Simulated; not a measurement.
Kinetic energies: the exact non-interacting value of the Kohn-Sham orbitals and orbital-free approximations, in hartree. Species: Eu [Xe] 4f7 6s2; Hg [Hg]; O+ [He] 2s2 2p3; Rg [Rn] 5f14 6d10 7s1. Method: non-relativistic Kohn-Sham, exchange-only PBE, spin-polarised, spherical densities, point nucleus; computed with a radial shooting solver on a logarithmic mesh with Libxc functionals. Every spin shell is full or empty, so the densities are truly spherical. Functionals are evaluated on that one density, not self-consistently.

functional           Eu       Hg       O+       Rg
exact           10422.9  18407.8  74.3108  40074.2
Thomas-Fermi     9900.1    17557   67.670    38414
TF + vW           13912    24074   126.11    51114
TF + vW/5         10703    18861   79.358    40954
APBEK             10426    18416   74.464    40096
revAPBEK          10442    18441   74.916    40142
Perdew 92         10347    18283   74.176    39828
Pearson           10326    18253   72.094    39777
LKT               12244    21336   106.52    45716
DePristo-Kress    10402    18371   73.850    39995
Ernzerhof         10371    18320   75.191    39896

Timing: 4 timed runs behind this took 0.15 to 0.53 s of wall time each, on one thread (processor not recorded).
